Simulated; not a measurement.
All-electron atom: Sr10+ in [Ar] 3d9 4f1 (not the ground configuration).

Calculated with a radial shooting solver on a logarithmic mesh with Libxc functionals: scalar-relativistic Kohn-Sham, exchange-only PBE, spin-polarised, spherical densities, finite nucleus; open shells are filled with parallel spins first (spin-orbit coupling, left out, can overturn this in heavy ions); Fermi nuclear charge, rms radius 4.224 fm.

Energy parts (hartree):
| part | energy |
|---|---|
| total | -3139.25944 |
| kinetic | 3221.60597 |
| electron-nucleus | -7352.42130 |
| Hartree | 1088.52134 |
| exchange | -96.96545 |

Orbitals (lengths in bohr, moments of r in powers of bohr; <r^-3> diverges for s and p1/2; r(90%) holds 90 % of the orbital's charge):
| orbital | occ. | eigenvalue (hartree) | r(90%) | <r> | <r^-3> |
|---|---|---|---|---|---|
| 1s down | 1 | -593.6041 | 0.0701 | 0.03916 | - |
| 1s up | 1 | -593.6040 | 0.0701 | 0.03916 | - |
| 2s up | 1 | -87.04084 | 0.266 | 0.1724 | - |
| 2s down | 1 | -86.99004 | 0.266 | 0.1723 | - |
| 2p up | 3 | -78.22763 | 0.245 | 0.1502 | 1806 |
| 2p down | 3 | -78.18985 | 0.245 | 0.1502 | 1807 |
| 3s up | 1 | -19.50680 | 0.716 | 0.4842 | - |
| 3s down | 1 | -19.42620 | 0.716 | 0.4843 | - |
| 3p up | 3 | -16.64628 | 0.736 | 0.4872 | 292.5 |
| 3p down | 3 | -16.56463 | 0.736 | 0.4874 | 291.9 |
| 3d up | 5 | -11.95223 | 0.758 | 0.4739 | 38.15 |
| 3d down | 4 | -11.86355 | 0.758 | 0.4742 | 38.11 |
| 4s up | 0 | -7.23240 | 1.61 | 1.130 | - |
| 4s down | 0 | -7.12610 | 1.60 | 1.124 | - |
| 4p up | 0 | -6.35257 | 1.72 | 1.197 | 61.19 |
| 4p down | 0 | -6.23863 | 1.70 | 1.188 | 62.38 |
| 4f up | 1 | -3.71501 | 2.21 | 1.497 | 0.7890 |

The highest occupied level is 4f up at -101.09 eV. The configuration is held as typed, so some empty levels lie below it. Summed over all electrons, <r^2> = 7.394 bohr^2, which gives a Langevin (diamagnetic) susceptibility term of -5.86 x 10^-6 cm^3/mol.

Run time: the calculation behind this took 0.17 s of wall time on one thread (processor not recorded).
